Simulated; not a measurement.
Values are calculated unless marked as measured or tabulated.
Charge is removed step by step from the 4f down level of neutral tennessine, starting from [Xe] 4f(up 7, down 7) 5d10 5f14 6s2 6p6 6d10 7s2 7p5. Level of theory: scalar-relativistic Kohn-Sham, LDA (Slater exchange, Perdew-Wang correlation), spin-polarised, spherical densities, finite nucleus; open shells are filled with parallel spins first (spin-orbit coupling, left out, can overturn this in heavy ions); Fermi nuclear charge, rms radius 6.13 fm (estimated from 0.836 A^(1/3) + 0.57 fm) (a radial shooting solver on a logarithmic mesh with Libxc functionals).

| removed (e) | E - E(0) (eV) | eigenvalue (eV) | E minus straight line (eV) |
|---|---|---|---|
| 0 | 0.000 | -1229.1 | 0.000 |
| 0.25 | 308.32 | -1242.3 | -4.993 |
| 0.5 | 619.94 | -1255.6 | -6.682 |
| 0.75 | 934.90 | -1269.1 | -5.030 |
| 1 | 1253.2 | -1282.7 | 0.000 |

Removing the whole electron costs 1253.2 eV by Delta-SCF, against 1229.1 eV from minus the eigenvalue at the starting occupation. Slater's transition state (half an electron removed) gives 1255.6 eV. Integrating minus the eigenvalue over the occupation (Janak's theorem) gives 1255.7 eV. In this scalar-relativistic scheme the density is built from large components alone, so the theorem holds only approximately. The mean slope of the eigenvalue, de/dn, is 53.6 eV per electron.

Run times: 5 timed runs behind this took 0.34 s of wall time each, on one thread (processor not recorded).
